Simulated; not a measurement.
Reactions of C3H4Se (`C#C[Se]C`).

Gas-phase electronic energies from the program, PBE0-D4/def2-TZVP geometries. CCSD(T)/CBS is the MP2 limit (def2-TZVPP, def2-QZVPP) plus CCSD(T) − MP2 in def2-TZVPP, frozen cores. This one scheme is used for every species. DFT in def2-TZVPP. B3LYP here is the variant with VWN-RPA as its local correlation; programs differ in this. Triplets are unrestricted, without spin–orbit coupling. Elements past krypton have def2 core potentials. For Se, Sn outer-core shells are correlated without core-valence functions, which leaves a few kJ/mol of doubt a bond. Scalar relativity is left out up to krypton. One conformer a species, not always the lowest.

```json
{"reaction": "`C#C[Se]C` + CH₃OH → `C[Se]CO` + acetylene", "HF/CBS(def2) (eV)": "0.02", "r2SCAN-D4 (eV)": "-0.04", "PBE-D4 (eV)": "-0.02", "B3LYP-D4 (eV)": "-0.02", "CCSD(T)/CBS(def2) (eV)": "-0.07"}
{"reaction": "`C#C[Se]C` + `[Cl][SnH3]` → `C[Se][SnH2][Cl]` + acetylene", "HF/CBS(def2) (eV)": "-1.15", "r2SCAN-D4 (eV)": "-1.09", "PBE-D4 (eV)": "-1.06", "B3LYP-D4 (eV)": "-1.13", "CCSD(T)/CBS(def2) (eV)": "-1.23"}
{"reaction": "`C#C[Se]C` → `C#C[SeH]` + `[CH2]` (triplet)", "HF/CBS(def2) (eV)": "3.05", "r2SCAN-D4 (eV)": "4.36", "PBE-D4 (eV)": "4.67", "B3LYP-D4 (eV)": "4.52", "CCSD(T)/CBS(def2) (eV)": "4.59"}
{"reaction": "`C#C[Se]C` + SiH₄ → `C#C[Se][SiH3]` + CH₄", "HF/CBS(def2) (eV)": "-1.03", "r2SCAN-D4 (eV)": "-1.10", "PBE-D4 (eV)": "-1.07", "B3LYP-D4 (eV)": "-1.06", "CCSD(T)/CBS(def2) (eV)": "-1.09"}
{"reaction": "`C#C[Se]C` + `BF` → `C#C[Se]BF` + CH₄", "HF/CBS(def2) (eV)": "-1.07", "r2SCAN-D4 (eV)": "-1.28", "PBE-D4 (eV)": "-1.26", "B3LYP-D4 (eV)": "-1.19", "CCSD(T)/CBS(def2) (eV)": "-1.19"}
{"reaction": "`C#C[Se]C` + trifluoromethane → `C[Se]C(F)(F)F` + acetylene", "HF/CBS(def2) (eV)": "0.37", "r2SCAN-D4 (eV)": "0.22", "PBE-D4 (eV)": "0.26", "B3LYP-D4 (eV)": "0.26", "CCSD(T)/CBS(def2) (eV)": "0.24"}
{"reaction": "`C#C[Se]C` + `[SiH3][SeH]` → `C#C[Se][SiH3]` + `C[SeH]`", "HF/CBS(def2) (eV)": "0.10", "r2SCAN-D4 (eV)": "0.12", "PBE-D4 (eV)": "0.10", "B3LYP-D4 (eV)": "0.09", "CCSD(T)/CBS(def2) (eV)": "0.10"}
{"reaction": "`C#C[Se]C` + `N=CCN` → `C/N=C\\CN` + `C#C[SeH]`", "HF/CBS(def2) (eV)": "0.46", "r2SCAN-D4 (eV)": "0.48", "PBE-D4 (eV)": "0.46", "B3LYP-D4 (eV)": "0.46", "CCSD(T)/CBS(def2) (eV)": "0.48"}
{"reaction": "`C#C[Se]C` + `O=CO` → `C#COC=O` + `C[SeH]`", "HF/CBS(def2) (eV)": "0.88", "r2SCAN-D4 (eV)": "0.93", "PBE-D4 (eV)": "0.91", "B3LYP-D4 (eV)": "0.90", "CCSD(T)/CBS(def2) (eV)": "1.00"}
{"reaction": "`C#C[Se]C` → `C=C=C[SeH]`", "HF/CBS(def2) (eV)": "-0.12", "r2SCAN-D4 (eV)": "-0.27", "PBE-D4 (eV)": "-0.30", "B3LYP-D4 (eV)": "-0.26", "CCSD(T)/CBS(def2) (eV)": "-0.07"}
```

Largest T1 diagnostic: 0.016, for `O=CO`.

Wall times of runs on species here (3 to 13 atoms): PBE-D4/def2-TZVPP single point (22 runs), 0.3 to 4 s each on 2 to 4 threads; B3LYP-D4/def2-TZVPP single point (22 runs), 0.4 to 6.5 s each on 2 to 4 threads; r2SCAN-D4/def2-TZVPP single point (22 runs), 0.6 to 6.5 s each on 2 to 4 threads; CCSD(T)/def2-QZVPP single point (9 runs), 4.8 s to 8 min each on 2 to 4 threads, plus one NVIDIA H100 GPU for one of the runs; CCSD(T)/def2-TZVPP single point (22 runs), 0.55 s to 5.6 min each on 2 to 4 threads, plus one NVIDIA H100 GPU for one of the runs; PBE0-D4/def2-TZVP vibrational analysis (19 runs), 1.7 s to 2.9 min each on 2 to 4 threads. They ran on various AMD EPYC, Arm Neoverse and Intel Xeon processors (where recorded). Some hosts and some GPUs were shared, so the times are rough. The program was a development build.
